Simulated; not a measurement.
Species: MgCl, net charge 1, singlet state. SMILES: [Mg+][Cl]
Coordinates optimised at B3LYP-D3(BJ)/def2-TZVP:
```
Mg
Cl 1 2.1176
```
Charge +1, spin multiplicity 1.

Property: vertical triplet-singlet gap (E(triplet) - E(singlet); each state is the SCF solution reached for its spin), in kJ/mol. Frozen core in correlated methods unless marked; unrestricted references for open shells; no spin-orbit coupling. No relativistic terms. Basis-set limits of correlation are two-point, X^-3; Hartree-Fock from the larger set.

```json
[
 {"level": "HF/def2-TZVPPD", "program": "unnamed code", "vertical triplet-singlet gap (kJ/mol)": "244.7"},
 {"level": "r2SCAN/def2-TZVPD", "program": "unnamed code", "vertical triplet-singlet gap (kJ/mol)": "340.6"},
 {"level": "RI-MP2/CBS(def2-TZVPPD,def2-QZVPPD)", "program": "unnamed code", "vertical triplet-singlet gap (kJ/mol)": "373.3"}
]
```

### Question
Predict the CCSD(T)/CBS(def2-TZVPPD,def2-QZVPPD) result.

### Answer
361.8 kJ/mol
